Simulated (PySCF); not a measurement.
A PySCF script (with the pyscf-properties extension) for the NMR shieldings of `InChI=1S/C5H12SSeSi/c6-3-5-1-2-7-8-4-5/h5-6H,1-4,8H2/t5-/m1/s1`, on a GFN2-xTB geometry:

```python
import basis_set_exchange as bse
import numpy as np
from pyscf import gto, dft
from pyscf.prop import nmr

atoms = """
S     2.982319   -1.373372   -0.046987
C     2.039789    0.189019   -0.115665
C     0.544213   -0.004655    0.136648
C    -0.128087    1.369402    0.248991
C    -1.489724    1.348863    0.924450
Se   -2.955777    0.619166   -0.191378
Si   -1.877369   -1.337296   -0.639655
C    -0.067404   -0.859874   -0.973075
H     2.739484   -1.630787    1.237467
H     2.484157    0.870856    0.610246
H     2.216740    0.577582   -1.118648
H     0.427566   -0.525073    1.096369
H     0.514449    2.026529    0.844630
H    -0.217902    1.815006   -0.744817
H    -1.466325    0.762847    1.844743
H    -1.805902    2.364646    1.165670
H    -2.527262   -1.911055   -1.809803
H    -1.955321   -2.214761    0.533047
H     0.533775   -1.763153   -1.088890
H     0.003432   -0.313210   -1.916378
"""
names = dict.fromkeys(["S", "C", "Se", "Si", "H"], "pcSseg-1")
basis = {el: gto.basis.parse(bse.get_basis(n, elements=[el], fmt="nwchem")) for el, n in names.items()}
mol = gto.M(atom=atoms, basis=basis, charge=0, verbose=0)
mf = dft.RKS(mol, xc="PBE0")
mf.grids.level = 2
mf.grids.alignment = dft.numint.BLKSIZE   # the property module wants whole blocks of grid points
mf.conv_tol = 1e-9
mf.kernel()

calc = nmr.RKS(mf)   # GIAO
C = mf.mo_coeff
Co = C[:, mf.mo_occ > 0]
resp = mf.gen_response(singlet=True, hermi=2)
def vind(x):   # induced exchange potential for any number of trial vectors
    d = np.einsum("pi,xij,qj->xpq", C, 2 * x.reshape(-1, C.shape[1], Co.shape[1]), Co, optimize=True)
    return np.einsum("xpq,pi,qj->xij", resp(d - d.transpose(0, 2, 1)), C, Co, optimize=True).ravel()
mo1, _ = nmr.rhf.solve_mo1(calc, with_cphf=vind)
sigma = calc.kernel(mo1)
for i, s in enumerate(sigma):   # ppm
    print("%2d %-2s %9.2f" % (i, mol.atom_pure_symbol(i), np.trace(s) / 3))
```

Problem. What are the results?

Solution. 
```
 0 S     602.73
 1 C     143.68
 2 C     139.47
 3 C     144.70
 4 C     156.35
 5 Se   1966.42
 6 Si    380.48
 7 C     168.81
 8 H      30.56
 9 H      28.86
10 H      30.01
11 H      30.95
12 H      29.80
13 H      30.31
14 H      29.03
15 H      29.06
16 H      26.85
17 H      26.61
18 H      29.20
19 H      31.58
```

These numbers come from an equivalent density-fitted implementation of the same equations, which agrees with the script to about 0.01 ppm for H and up to a few tenths of a ppm for heavy atoms, so last digits may differ.

Relativistic effects, spin–orbit coupling among them, are left out; they matter for Se and for the light atoms bonded to it.

Size and cost of the density-fitted run: 234 basis functions, 100 s wall time on 1 thread of an Arm Neoverse N1, shared host; peak memory 1.1 GiB.
